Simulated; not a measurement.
The numbers below are computed, except where a source is named.
The lawrencium ion Lr48+, 55 electrons, occupied as [Kr] 4d10 4f9 (the NIST ground configuration).

Code: a radial shooting solver on a logarithmic mesh with Libxc functionals. Model: scalar-relativistic Kohn-Sham, revPBE, spin-unpolarised, spherical densities, point nucleus.

Energy parts (Ry):
| part | energy |
|---|---|
| total | -72222.6514 |
| kinetic | 91158.0743 |
| electron-nucleus | -179529.3526 |
| Hartree | 17142.4655 |
| exchange-correlation | -993.8385 |

Orbitals (lengths in bohr, moments of r in powers of bohr; <r^-3> diverges for s and p1/2):
| orbital | occ. | eigenvalue (Ry) | <r^2> | <r^-3> |
|---|---|---|---|---|
| 1s | 2 | -11499.03 | 0.0001854 | - |
| 2s | 2 | -2372.662 | 0.002729 | - |
| 2p | 6 | -1904.142 | 0.002638 | 78330 |
| 3s | 2 | -729.7158 | 0.01747 | - |
| 3p | 6 | -602.6479 | 0.01979 | 20090 |
| 3d | 10 | -513.6471 | 0.01662 | 1978 |
| 4s | 2 | -297.3780 | 0.07518 | - |
| 4p | 6 | -254.3520 | 0.08909 | 6093 |
| 4d | 10 | -219.6547 | 0.09251 | 577.4 |
| 4f | 9 | -187.2829 | 0.08007 | 140.5 |
| 5s | 0 | -157.5755 | 0.2446 | - |
| 5p | 0 | -140.0206 | 0.2878 | 2362 |
| 5d | 0 | -124.7820 | 0.3158 | 226.7 |
| 5f | 0 | -110.6879 | 0.3228 | 54.75 |

The highest occupied level is 4f at -2548.1 eV. For comparison, the ionisation energy in NIST's Atomic Spectra Database is 2470 eV (theoretical). In exact Kohn-Sham theory the highest level is minus the ionisation energy, but local and semilocal functionals leave it too shallow, through self-interaction and a potential that decays too fast; potentials with the right tail come closer. The density falls to 0.001 e/bohr^3 at r = 0.87 bohr. Summed over all electrons, <r^2> = 2.672 bohr^2, which gives a Langevin (diamagnetic) susceptibility term of -2.12 x 10^-6 cm^3/mol.

Beside tabulated values, note that spin-unpolarised runs miss the spin-polarisation part of the exchange energy of open shells, and scalar-relativistic runs lack spin-orbit coupling.

Time and hardware: the calculation behind this took 0.18 s on one thread (processor not recorded).
